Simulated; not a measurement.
`N[SiH](Br)CF` at its PBE0-D4/def2-TZVP geometry, where that method's forces vanish. Total charge 0; spin multiplicity 1.

```xyz
10

N     1.0835    0.9040   -0.7787
Si    0.5377   -0.1490    0.4379
Br    1.2852   -2.2552    0.2745
C    -1.3452   -0.1954    0.3097
F    -1.7108   -0.3444   -1.0262
H     2.0573    1.1521   -0.8479
H     0.6571    0.8384   -1.6908
H     0.9882    0.3254    1.7654
H    -1.7737    0.7444    0.6751
H    -1.7795   -1.0203    0.8810
```

Task: What forces (eV/Å) does B3LYP-D4/def2-TZVPP give on these atoms? (Best estimate.)

Result: Computed: 
```
N1   0.033  0.032 -0.064
Si2 -0.002  0.146  0.203
Br3  0.079 -0.214 -0.022
C4   0.013  0.057  0.468
F5  -0.117 -0.049 -0.403
H6  -0.001  0.020 -0.024
H7   0.021  0.028 -0.014
H8  -0.037 -0.019 -0.086
H9   0.004 -0.062 -0.022
H10  0.008  0.059 -0.036
```

B3LYP here is the variant with VWN-RPA as its local correlation; programs differ in this.

Wall times of runs on this molecule (10 atoms): PBE0-D4/def2-TZVPP single point, 3.2 s; B3LYP-D4/def2-TZVPP single point, 5.5 s; PBE0-D4/def2-TZVP relaxation, 30 s. They ran on 4 threads of Arm Neoverse V2. The hosts were shared, so the times are rough. The program was a development build.
